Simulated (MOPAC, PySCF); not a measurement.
C$_{5}$H$_{11}$F$_{3}$Si, SMILES `CCC[C@@H]([SiH3])C(F)(F)F` (C–C–C–C torsion 176°, C–C–C–Si torsion 59°), neutral singlet in the gas phase. 

Z-matrix (Å, degrees):
```
C
H 1 1.1026
H 1 1.1037 2 106.18
C 1 1.5297 2 109.03 3 -117.94
H 4 1.1044 1 110.05 2 176.70
H 4 1.1048 5 105.77 1 -117.84
C 4 1.5274 5 109.21 6 -118.14
H 7 1.1010 4 111.51 5 57.43
H 7 1.1024 8 107.75 4 -122.21
H 7 1.1024 8 107.72 9 -115.62
C 1 1.5407 2 108.66 3 117.16
H 11 1.1040 1 109.12 2 62.52
C 11 1.5141 12 105.37 1 119.59
F 13 1.3459 11 111.82 12 52.66
F 13 1.3479 14 106.74 11 123.34
F 13 1.3516 14 107.19 15 114.06
Si 11 1.9208 12 106.72 13 118.48
H 17 1.4872 11 110.59 12 -81.10
H 17 1.4897 18 109.15 11 -119.50
H 17 1.4899 18 109.91 19 -119.68
```
Charge 0, multiplicity 1.

All levels are single points at this geometry (B3LYP-D3(BJ)/def2-SVP); Pople sets use spherical d functions. Orbital energies aren't observables, and empty levels follow the basis.

PM3 in MOPAC gives gap (eV) = 11.15.

Task: Estimate the gap (eV) from each of these levels: M06-2X/def2-TZVP in PySCF; PBE-D3(BJ)/def2-TZVP in PySCF; B3LYP/3-21G in PySCF; B3LYP/LANL2DZ in PySCF; BP86/6-31G* in PySCF; M06-2X/6-31G* in PySCF; PBE/6-31G* in PySCF; SVWN5/6-31G* in PySCF; HF/3-21G in PySCF; HF/6-31G* in PySCF; HF/STO-3G in PySCF; AM1 in MOPAC.

Result: 
```
level                          gap (eV)
-----------------------------  --------
M06-2X/def2-TZVP in PySCF         11.42
PBE-D3(BJ)/def2-TZVP in PySCF      7.41
B3LYP/3-21G in PySCF               9.86
B3LYP/LANL2DZ in PySCF             9.79
BP86/6-31G* in PySCF               7.78
M06-2X/6-31G* in PySCF            11.82
PBE/6-31G* in PySCF                7.70
SVWN5/6-31G* in PySCF              7.52
HF/3-21G in PySCF                 16.71
HF/6-31G* in PySCF                16.33
HF/STO-3G in PySCF                22.59
AM1 in MOPAC                      12.12
```
